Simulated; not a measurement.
Reaction (substitution at a C–O bond): `N=COBN` + HBr → `N=CBr` + `NBO`

Isolated molecules relaxed with PBE0-D4/def2-TZVP; ΔE leaves out vibrations. CBS: MP2 limit from def2 TZ/QZ plus the TZ coupled-cluster correction, frozen cores. This one scheme is used for every species. Functionals use def2-TZVPP. B3LYP here is the variant with VWN-RPA as its local correlation; programs differ in this. HSE06 is defined as in plane-wave codes. For Br outer-core shells are correlated without core-valence functions, which leaves a few kJ/mol of doubt a bond. Scalar relativity is left out up to krypton. One conformer a species, not always the lowest.

Problem. Is it downhill or uphill in electronic energy at CCSD(T)/CBS, and by how much? (Best estimate.)

Solution. Computed: Uphill: ΔE = +22.9 kJ/mol.

Problem. What do these levels give: PBE-D4, BLYP-D4, HSE06-D4, ωB97X-V, revPBE, BLYP, r2SCAN, PBE0, B3LYP, HSE06, RPA@PBE/def2-TZVPP, CCSD(T)/def2-TZVPP? (Estimate.)

Solution. Computed: PBE-D4 20.3, BLYP-D4 20.4, HSE06-D4 24.6, ωB97X-V 28.5, revPBE 10.8, BLYP 15.1, r2SCAN 22.9, PBE0 23.0, B3LYP 21.1, HSE06 22.6, RPA@PBE/def2-TZVPP 24.3, CCSD(T)/def2-TZVPP 24.5 kJ/mol.

Largest T1 diagnostic among the species: 0.014.

From PBE to PBE0 (25 % exact exchange), in def2-TZVPP and without D4, ΔE moves by +5.3 kJ/mol. Leaving LDA and LC-ωPBE aside and taking each functional with its dispersion term where it has one, the values, not all of them listed here, spread over 12.0 kJ/mol, from revPBE-D4 to CAM-B3LYP-D4. LDA lies +18.8 kJ/mol from PBE without D4.

Wall times of runs on species here (2 to 10 atoms): BLYP-D4/def2-TZVPP single point (4 runs), 0.44 to 2.9 s each; LC-wPBE/def2-TZVPP single point (4 runs), 0.55 to 3.4 s each; wB97X-V/def2-TZVPP single point (4 runs), 1.1 to 11 s each; PBE0-D4/def2-TZVP vibrational analysis (4 runs), 3.5 s to 3 min each. They ran on 2 threads of various AMD EPYC and Arm Neoverse processors (where recorded). Some hosts were shared, and the program was a development build.
